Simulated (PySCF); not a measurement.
A species of formula C4H5BF2 has this rotational fingerprint, computed with PBE0-D3(BJ)/def2-SVP geometry optimisation, gas phase (PySCF):

```
Rotational constants : A = 8369, B = 1078, C = 954.7 MHz
Dipole components    : |μa| = 2.68 D, |μb| = 0.37 D, |μc| = 0.00 D
Inertial defect      : -0.02 u·Å²
κ                    : -0.97
```

Task: Which structure is it? (One computed conformer of each.)
A. `[CH3:1][C:2]#[C:3][CH2:4][B:5]([F:6])[F:7]` with C3–C4–B5–F6 180°
B. `[CH2:1]=[CH:2]/[CH:3]=[CH:4]\[B:5]([F:6])[F:7]` with C1–C2–C3–C4 180°
C. `[CH2:1]=[CH:2]/[CH:3]=[CH:4]/[B:5]([F:6])[F:7]` with C1–C2–C3–C4 179°
D. `FB(F)C1=CCC1`

Result: C. It is C=C/C=C/B(F)F, a near-prolate asymmetric top, point group Cs. The candidates at the same level (rigid rotor, commonest isotopes):

```csv
SMILES,A (MHz),B (MHz),C (MHz),μa (D),μb (D),μc (D),Δ (u·Å²),point group,rotor
C=C/C=C\B(F)F,6840,1349,1127,2.20,0.85,0.00,-0.01,–,near-prolate asymmetric top
FB(F)C1=CCC1,5751,1714,1343,2.32,0.19,0.00,-6.43,Cs,asymmetric top
CC#CCB(F)F,7578,1107,977.4,1.14,0.87,0.00,-6.27,–,near-prolate asymmetric top
C=C/C=C/B(F)F,8369,1078,954.7,2.68,0.37,0.00,-0.02,Cs,near-prolate asymmetric top
```

`C=C/C=C\B(F)F` has B 25 % too high; `FB(F)C1=CCC1` has B 59 % too high; `CC#CCB(F)F` has A 9 % too low. In the right answer the mirror of this Cs structure is the ab plane, so μc vanishes by symmetry (the 0.01 D computed is a residue). No structure here is proved a minimum.

Cost: 4 timed runs behind this (PBE0-D3(BJ)/def2-SVP geometry optimisation; inputs of 12 atoms) took 36 to 59 s of wall time each, on one thread of Arm Neoverse N1 or Arm Neoverse V2 (where recorded). Some hosts were shared with other jobs, which can slow a run.
